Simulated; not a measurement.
A barrier at the coupled-cluster level

Start structure (CH6InN, singlet), relaxed at PBE0-D4/def2-TZVP:

```
9
angstrom
In -1.4789 -1.7863 -0.5188
N -0.6213 -1.5013 1.3515
H -0.0060 1.1984 0.0134
C 0.5621 1.2349 -0.9164
H 0.1661 -0.9021 1.5587
H -0.8848 -1.9939 2.1946
H 1.2348 0.3782 -0.9721
H 1.1494 2.1524 -0.9450
H -0.1214 1.2196 -1.7657
```

The step: InNH₂ ([NH2][In]) + CH₄ → CH₃In ([CH3][In]) + NH₃; bonds formed: In1–C4, N2–H3; bonds broken: In1–N2, H3–C4. Computed with an electronic-structure code (basis: def2-TZVPP and def2-QZVPP); correlated methods freeze the cores. Filled d shells of the heavier atoms are correlated. Core potentials replace the inner electrons of the atoms past krypton. The def2 sets are not built for correlating such inner shells, so the correlated values are less sure here. Extrapolation: Hartree–Fock as exp(−7.88 √X), correlation as X^−2.97. Energies below are by CCSD(T) at an estimated basis limit (MP2 extrapolated from triple and quadruple zeta, plus CCSD(T) − MP2 in triple zeta).

Task: What are the electronic barrier and the energy of the step, from the start structure to the end structure? (To be estimated.)

Result: Computed: Barrier 150.1 kJ/mol; step energy 43.2 kJ/mol (uphill); reverse barrier, their difference, 107.0 kJ/mol. Barrier and step energy count from the start structure, the reverse barrier from the end structure.

The saddle point: One imaginary mode of 1519i cm⁻¹.
```
  pair  start (Å)  saddle (Å)  end (Å)
In1–C4       3.67        2.58     2.26
 N2–H3       3.08        1.31     1.01
In1–N2       2.08        2.31     2.67
 H3–C4       1.09        1.43     2.87
```

Zero-point energy (harmonic, PBE0-D4): ZPE is 179.8 kJ/mol at the start and 171.1 kJ/mol at the saddle, so the barrier goes from 150.1 to 141.4 kJ/mol.

The T1 diagnostic stays at or below 0.016.

Labels in which every atom is bracketed show which atoms are joined, not bond orders.

For scale, one of the runs: CCSD(T)/def2-TZVPP, 196 basis functions, launched by `dft run in.yaml --threads 4 --pin off --events-out ev --progress --plain --max-ram 9574MiB`. Hardware: 4 CPU threads of an Arm Neoverse V1, shared host. Wall time 56 s; peak host memory 2.6 GiB.
